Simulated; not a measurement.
A set of 12 reactions (group exchange), with CCSD(T)/CBS values in kJ/mol:

```json
{"reaction": "`C=CB(S)Cl` + `CC(O)F` → `C=CBCl` + `CC(O)(F)S`", "ΔE": "120.3"}
{"reaction": "`[BH2][AlH][CH3]` + `COCC(=N)O` → `[BH2][AlH][CH2]OC` + `CC(=N)O`", "ΔE": "32.5"}
{"reaction": "`CC[Se]C=N` + CH₄ → `C[Se]C=N` + `CC`", "ΔE": "18.6"}
{"reaction": "`C=N[SiH2][SbH2]` + CH₃SH → `SC[SiH2][SbH2]` + `C=N`", "ΔE": "37.3"}
{"reaction": "`C=N[SiH2]O[SiH3]` + GeH₄ → `C=N[SiH2][GeH3]` + `O[SiH3]`", "ΔE": "109.0"}
{"reaction": "`[BH2][GeH2][Cl]` + CH₄ → `[CH3][GeH2][Cl]` + BH₃", "ΔE": "5.8"}
{"reaction": "`O[CH](Cl)[GeH3]` + `CCOB(O)O` → `OB(O)[O][GeH3]` + `CCC(O)Cl`", "ΔE": "-119.9"}
{"reaction": "`FC1CC1` + `CF` → `FCC1CC1` + H–F", "ΔE": "-71.3"}
{"reaction": "`O=COC[SiH2]S` + `OC1CC1` → `O=CC1(O)CC1` + `OC[SiH2]S`", "ΔE": "19.6"}
{"reaction": "`O[BH][AlH][F]` + `C=CF` → `C=C(F)BO` + `[F][AlH2]`", "ΔE": "-68.4"}
{"reaction": "`O/C=[C](\\[AlH2])[SiH3]` + `[CH3][GaH][F]` → `[CH3][Ga]([F])[SiH3]` + `O/C=[CH]\\[AlH2]`", "ΔE": "-5.9"}
{"reaction": "`[CH3][Sn][Cl]` + `OCCCF` → `[CH3][Sn][F]` + `OCCCCl`", "ΔE": "11.0"}
```

Calculated with an electronic-structure code (gas phase, PBE0-D4/def2-TZVP geometries, no zero-point term in ΔE). CBS: MP2 limit from def2 TZ/QZ plus the TZ coupled-cluster correction, frozen cores. This one scheme is used for every species. Double bonds are as drawn, so ΔE can hold a change between cis and trans. Functionals use def2-TZVPP. B3LYP here is the variant with VWN-RPA as its local correlation; programs differ in this. Elements past krypton have def2 core potentials. For Ga, Ge, Sb, Se, Sn outer-core shells are correlated without core-valence functions, which leaves a few kJ/mol of doubt a bond. Scalar relativity is left out up to krypton. Each species was taken in one conformer, which may not be the lowest.

Question: Give the mean, mean absolute and largest difference (level minus CCSD(T)/CBS, kJ/mol) for: r2SCAN-D4, PBE0-D4, B3LYP-D4, ωB97X-V, PBE, PBE0, B3LYP, HF/def2-TZVPP, SCS-MP2/def2-TZVPP, CCSD/def2-TZVPP, HF/def2-QZVPP, SCS-MP2/def2-QZVPP, HF/CBS(def2), MP2/CBS(def2). (Best estimate.)

Answer: The calculation gave: 
```csv
level,mean,mean absolute,largest
r2SCAN-D4,0.9,5.3,-15.8
PBE0-D4,0.3,5.9,-13.1
B3LYP-D4,2.7,5.1,17.6
ωB97X-V,2.0,3.3,15.7
PBE,-0.5,9.9,-24.8
PBE0,0.7,7.1,-14.0
B3LYP,3.5,6.9,24.9
HF/def2-TZVPP,8.8,14.0,32.2
SCS-MP2/def2-TZVPP,1.5,4.7,8.7
CCSD/def2-TZVPP,1.9,3.4,7.9
HF/def2-QZVPP,8.7,14.4,31.7
SCS-MP2/def2-QZVPP,1.0,4.2,9.4
HF/CBS(def2),8.7,14.4,31.6
MP2/CBS(def2),-1.2,4.8,-11.0
```

The largest T1 diagnostic in the set is 0.015, for `[CH3][Sn][F]` (customary mark 0.02).

CCSD(T)/CBS is a level of theory with its own doubt, and the functionals carry their triple-zeta basis error, so these figures describe this set and don't rank the functionals.

Wall-clock times of runs on species here (2 to 13 atoms): PBE0-D4/def2-TZVPP single point (47 runs), 0.15 to 10 s each on 2 to 4 threads, plus one NVIDIA H100 GPU for 2 of the runs; r2SCAN-D4/def2-TZVPP single point (47 runs), 0.5 to 15 s each on 2 to 4 threads, plus one NVIDIA H100 GPU for 2 of the runs; wB97X-V/def2-TZVPP single point (47 runs), 0.4 to 18 s each on 2 to 4 threads, plus one NVIDIA H100 GPU for 2 of the runs; PBE0-D4/def2-TZVP relaxation (47 runs), 0.76 s to 3.2 min each on 2 to 4 threads, plus one NVIDIA H100 GPU for 2 of the runs; MP2/def2-QZVPP single point (38 runs), 4.3 to 53 s each on 2 to 4 threads, plus one NVIDIA H100 GPU for 2 of the runs; PBE0-D4/def2-TZVP vibrational analysis (35 runs), 1.2 s to 4 min each on 2 to 4 threads. They ran on various AMD EPYC, Arm Neoverse and Intel Xeon processors (where recorded). Some hosts and some GPUs were shared, and the program was a development build.
